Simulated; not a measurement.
Input file:

```yaml
crystal:
  periodic: [false, false, false]
  atoms:
    - { symbol: Ga, position_ang: [-0.7179, 0.6309, -0.9914] }
    - { symbol: O, position_ang: [1.439, 0.8291, -0.6475] }
    - { symbol: H, position_ang: [-0.8823, -0.1648, -2.3069] }
    - { symbol: H, position_ang: [-1.2638, 2.0338, -0.6747] }
    - { symbol: H, position_ang: [0.2246, -0.748, 1.2193] }
    - { symbol: "N", position_ang: [-1.036, -0.7246, 0.7778] }
    - { symbol: H, position_ang: [1.5889, 0.1246, 0.3998] }
    - { symbol: F, position_ang: [1.4162, -0.5986, 1.3459] }
    - { symbol: H, position_ang: [2.1696, 0.6662, -1.2405] }
    - { symbol: H, position_ang: [-1.6204, -0.3666, 1.5264] }
    - { symbol: H, position_ang: [-1.3179, -1.682, 0.5917] }
basis:
  gaussian: { orbitals: def2-SVP }
hamiltonian:
  xc: pbe
relax:
  f_tol: 0.15
  max_steps: 25
  restrain:
    - { distance: [0, 5], at: 3.23, k: 30.0 }
    - { distance: [4, 7], at: 2.18, k: 30.0 }
    - { distance: [6, 1], at: 2.27, k: 30.0 }
    - { distance: [0, 1], at: 1.88, k: 30.0 }
    - { distance: [4, 5], at: 1.02, k: 30.0 }
    - { distance: [6, 7], at: 0.88, k: 30.0 }
output:
  orbitals: {}
```

Launched with:

```bash
$ dft run input.yaml --threads 2 --pin off --max-ram 3072MiB --backend cpu --events-out ev --progress --plain --runs-dir out
```

Hardware: 2 threads of AMD EPYC 7B13 (Zen 3) (shared host).

Roughly how long does this run take, and how much memory?

20 s, with a peak of 0.17 GiB, for 11 ionic steps.
